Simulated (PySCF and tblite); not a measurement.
The numbers below are computed, except where a source is named.
System: C₄H₆F₂SSe, numbered as in [F:1][CH:2]([F:3])[C@H:4]1[CH2:5][S:6][CH2:7][Se:8]1.

Motion: rotation about the C2–C4 bond (torsion F1–C2–C4–C5 from -177° to -72°, rising). GFN2-xTB gives an electronic barrier of 4.0 kcal/mol and a reaction energy of 3.6 kcal/mol.

Spin–orbit effects of heavy atoms on shieldings are missing.

Question: What does PBE0/pcSseg-1 + D3(BJ) give on GFN2-xTB geometries?

Answer: A barrier of 5.8 kcal/mol, 1.8 above the tight-binding barrier (from unrounded values), a reaction energy of 3.8 kcal/mol and, with GFN2-xTB thermal terms, ΔG‡(298 K) = 6.3 kcal/mol and k = 1.4×10⁸ s⁻¹ (1 equivalent path).

Programs: tblite and PySCF.

Run time: the calculation behind this (14 atoms in its input) needed 90 s (wall time) on one thread of Arm Neoverse V2, with a peak memory of 1 GiB. The host was shared with other jobs, which can slow a run.
